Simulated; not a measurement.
Reactions of FH₃MgOSi, SMILES `[F][Mg][O][SiH3]`.

Gas-phase electronic energies from the program, PBE0-D4/def2-TZVP geometries. CBS: MP2 limit from def2 TZ/QZ plus the TZ coupled-cluster correction, frozen cores. This one scheme is used for every species. DFT in def2-TZVPP. B3LYP here is the variant with VWN-RPA as its local correlation; programs differ in this. For Ge, Mg outer-core shells are correlated without core-valence functions, which leaves a few kJ/mol of doubt a bond. Scalar relativity is left out up to krypton. One conformer a species, not always the lowest.

```
                                                                             reaction  ωB97X-V (kJ/mol)  PBE0-D4 (kJ/mol)  B3LYP-D4 (kJ/mol)  CCSD/CBS(def2) (kJ/mol)
         `[F][Mg][O][SiH3]` + `CO[Si](O)(O)O` → `CO[Si](O)(O)O[SiH3]` + `[OH][Mg][F]`                 7                 8                  4                       10
                       `[F][Mg][O][SiH3]` + `CC(C)C` → `C[CH](C)[Mg][F]` + `CO[SiH3]`               250               242                243                      262
`[F][Mg][O][SiH3]` + `[OH][GeH]([F])[SH]` → `[OH][GeH]([F])[S][SiH3]` + `[OH][Mg][F]`                57                48                 58                       62
                       `[F][Mg][O][SiH3]` + `CB(O)S` → `CB(S)O[SiH3]` + `[OH][Mg][F]`                35                35                 31                       37
                                 `[F][Mg][O][SiH3]` + HCl → `[SiH3][O][Mg][Cl]` + H–F               -21               -27                -19                      -25
      `[F][Mg][O][SiH3]` + `C[CH2][Mg][NH2]` → `C[CH2][Mg][F]` + `[NH2][Mg][O][SiH3]`               -10               -10                -11                       -8
    `[F][Mg][O][SiH3]` + `CB([SiH3])[SiH3]` → `[SiH3]B([SiH3])[SiH3]` + `C[O][Mg][F]`               221               213                220                      231
             `[F][Mg][O][SiH3]` + `N[SiH](O)Cl` → `N[SiH](Cl)O[SiH3]` + `[OH][Mg][F]`                16                17                 13                       19
                            `[F][Mg][O][SiH3]` + `CC#N` → `N#C[SiH3]` + `C[O][Mg][F]`               173               174                172                      179
      `[F][Mg][O][SiH3]` + `C[SiH2]O[SiH2]N` → `N[SiH2]O[SiH2][SiH3]` + `C[O][Mg][F]`               220               209                217                      236
```

Problem. Give the CCSD(T)/CBS values in the same order. (Estimate.)

Solution. Computed: 10, 259, 59, 37, -24, -8, 230, 19, 177, 233 kJ/mol.

Largest T1 diagnostic: 0.015, for `[SiH3]B([SiH3])[SiH3]`.

Wall-clock times of runs on species here (2 to 15 atoms): PBE0-D4/def2-TZVPP single point (26 runs), 0.15 to 5.5 s each on 2 to 4 threads, plus one NVIDIA H100 GPU for 4 of the runs; wB97X-V/def2-TZVPP single point (26 runs), 0.4 to 16 s each on 2 to 4 threads, plus one NVIDIA H100 GPU for 4 of the runs; PBE0-D4/def2-TZVP relaxation (26 runs), 0.65 s to 2.6 min each on 2 to 4 threads, plus one NVIDIA H100 GPU for 4 of the runs; PBE0-D4/def2-TZVP vibrational analysis (22 runs), 1.2 s to 3.2 min each on 2 to 4 threads, plus one NVIDIA H100 GPU for 2 of the runs. They ran on various AMD EPYC, Arm Neoverse and Intel Xeon processors (where recorded). Some hosts and some GPUs were shared, so the times are rough. The program was a development build.
